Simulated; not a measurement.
Valence configurations of neutral roentgenium (all share [Rn]). All-electron calculation, Dirac Kohn-Sham, PBE, spin-unpolarised, spherical densities, finite nucleus; open shells fill j = l - 1/2 first; Fermi nuclear charge, rms radius 6.05 fm (estimated from 0.836 A^(1/3) + 0.57 fm). Program: a radial shooting solver on a logarithmic mesh with Libxc functionals. Energies are relative to 5f14 6d10 7s1; eigenvalues in eV.

valence                E (eV)  e(5f5/2)  e(5f7/2)  e(6d3/2)  e(6d5/2)  e(7p1/2)
5f14 6d9 7s2           -2.775   -66.973   -61.148    -9.104    -6.281         -
5f14 6d9.5 7s1.5       -1.431   -66.227   -60.403    -8.625    -5.853         -
5f14 6d10 7s1           0.000   -65.516   -59.693    -8.169    -5.446         -
5f14 6d10 7s0.5 7p0.5   3.043   -66.181   -60.358    -8.779    -6.029    -2.724
5f14 6d9 7s1 7p1        3.587   -68.279   -62.454   -10.276    -7.402    -3.307
5f14 6d10 7p1           6.141   -66.809   -60.986    -9.349    -6.573    -3.053
5f13.5 6d10 7s1.5      26.517   -69.384   -63.487    -9.147    -6.245         -
5f13 6d9 7s2 7p1       59.851   -76.398   -70.424   -12.506    -9.270    -3.640
5f13 6d10 7s1 7p1      61.331   -74.697   -68.725   -11.414    -8.283    -3.332
5f13 6d10 7s0.5 7p1.5  64.681   -75.314   -69.342   -11.967    -8.812    -3.643

A standard periodic table (an extrapolation for this element) lists [Rn] 5f14 6d10 7s1 as the ground configuration; this level of theory puts 5f14 6d9 7s2 lower, by 2.775 eV. The energies are those of spherical spin-averaged densities, not of single terms.

Timing: 10 timed runs behind this took 0.21 to 0.23 s of wall time each (median 0.21 s), on one thread (processor not recorded).
